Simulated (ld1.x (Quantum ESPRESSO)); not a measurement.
# PBE RRKJ dataset for Ho (Z = 67), scalar-relativistic all-electron reference.

ld1.x (Quantum ESPRESSO) 7.5 input, shortened:

```
&input
   title='Ho', zed=67., rel=1, dft='PBE', iswitch=3,
   config='[Xe] 4f10 5d1 6s2 6p0'
 /
 &inputp
   pseudotype=2, tm=.false., lloc=-1, rcloc=2.05,
   nlcc=.true., new_core_ps=.true., rcore=0.70
 /
3
6S  1  0   2.00   0.00  1.30  1.30  0.0
6P  2  1   0.00   0.00  4.20  4.20  0.0
5D  3  2   1.00   0.00  3.10  3.10  0.0
 &test
   configts(1)='5d1 6s2 6p0'
 /
```

All-electron outer shells of the reference configuration (PBE, scalar-relativistic, ld1.x):

```csv
shell,level (eV),outermost node (bohr),outermost maximum (bohr)
5p,-29.13,0.66,1.28
4f,-9.36,–,0.52
6s,-4.34,1.52,3.26
5d,-2.20,0.74,1.91
6p,-1.33,1.84,4.46
```

Does this generation succeed?

No. ld1.x (Quantum ESPRESSO) 7.5 stopped with "compute_chi: n is too large": the Bessel-function wave could not be built (negative determinant in compute_phi), and the routine for χ then failed on it. The 6s radius of 1.30 bohr lies inside the outermost node of the all-electron wave at 1.52 bohr.

Run time: the calculation behind this lasted 0.11 s of wall time on one thread (processor not recorded).
